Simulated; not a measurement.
Reaction (redistribution): `C[SiH](S)CF` + `[OH][In]([OH])[F]` → `C[SiH](O)CF` + `[OH][In]([F])[SH]`

Isolated molecules relaxed with PBE0-D4/def2-TZVP; ΔE leaves out vibrations. CBS: MP2 limit from def2 TZ/QZ plus the TZ coupled-cluster correction, frozen cores. DFT in def2-TZVPP. B3LYP here is the variant with VWN-RPA as its local correlation; programs differ in this. Elements past krypton have def2 core potentials. For In outer-core shells are correlated without core-valence functions, which leaves a few kJ/mol of doubt a bond. Each species was taken in one conformer, which may not be the lowest.

`C[SiH](S)CF`:

Cartesian coordinates in Å:
```
C -0.030 -0.596 -1.506
Si -0.640 0.210 0.056
S -1.640 -1.153 1.374
C 0.810 0.984 0.997
F 1.529 1.831 0.154
H -0.862 -1.000 -2.086
H 0.660 -1.413 -1.281
H 0.501 0.138 -2.118
H -1.661 1.252 -0.226
H -0.626 -2.034 1.408
H 0.462 1.566 1.856
H 1.496 0.215 1.371
```

`[OH][In]([OH])[F]`:

```xyz
6

O    -1.403   -0.899    0.400
In    0.281    0.092    0.179
O     0.908    0.985   -1.447
F     1.419    0.179    1.748
H    -1.490   -1.249    1.291
H     0.284    0.891   -2.172
```

`C[SiH](O)CF`:

```xyz
12

C     0.460   -1.475    0.482
Si   -0.608   -0.148   -0.266
O    -0.517   -0.121   -1.912
C    -0.083    1.534    0.423
F     1.255    1.763    0.073
H     0.225   -2.452    0.054
H     1.518   -1.268    0.307
H     0.305   -1.532    1.563
H    -2.045   -0.357    0.052
H     0.327    0.118   -2.298
H    -0.158    1.585    1.515
H    -0.680    2.352    0.007
```

`[OH][In]([F])[SH]`:

Z-matrix (Å, degrees):
```
In
F 1 1.952
S 1 2.344 2 118.1
O 1 1.963 2 112.4 3 180.0
H 3 1.346 1 91.4 2 -0.1
H 4 0.962 1 110.9 2 0.1
```

| level | ΔE (kJ/mol) |
| --- | --- |
| B3LYP | -110.1 |
| HF/def2-TZVPP | -124.3 |

Q: What does CCSD(T)/CBS give? (An estimate is asked.)

A: The calculation gave: -103.0 kJ/mol. The listed levels differ from it by -7.1, -21.3 kJ/mol.

Largest T1 diagnostic among the species: 0.017.

The D4 term adds +3.0 kJ/mol with B3LYP and +1.7 kJ/mol with PBE0; it sums over pairs of atoms, weighted by their polarisabilities, and B3LYP, whose exchange is more repulsive, gets the larger term. In def2-TZVPP, CCSD(T) changes the Hartree–Fock value by +19.2 kJ/mol (the triples alone add +3.8 kJ/mol) and MP2 changes it by +20.2 kJ/mol.

CCSD(T)/CBS has its own doubt, a few kJ/mol and more with outer-core shells, so smaller differences from it don't rank the levels.

Wall-clock times of runs on species here (6 to 12 atoms): PBE0-D4/def2-TZVPP single point (4 runs), 2.1 to 3.8 s each on 2 to 4 threads; PBE0-D4/def2-TZVP relaxation (4 runs), 18 to 37 s each on 2 to 4 threads; CCSD(T)/def2-TZVPP single point (4 runs), 5.5 s to 3.9 min each on 2 to 4 threads, plus one NVIDIA H100 GPU for one of the runs; PBE0-D4/def2-TZVP vibrational analysis (3 runs), 67 s to 3.5 min each on 2 to 4 threads. They ran on various AMD EPYC, Arm Neoverse and Intel Xeon processors (where recorded). Some hosts and some GPUs were shared with other jobs. The program was a development build.
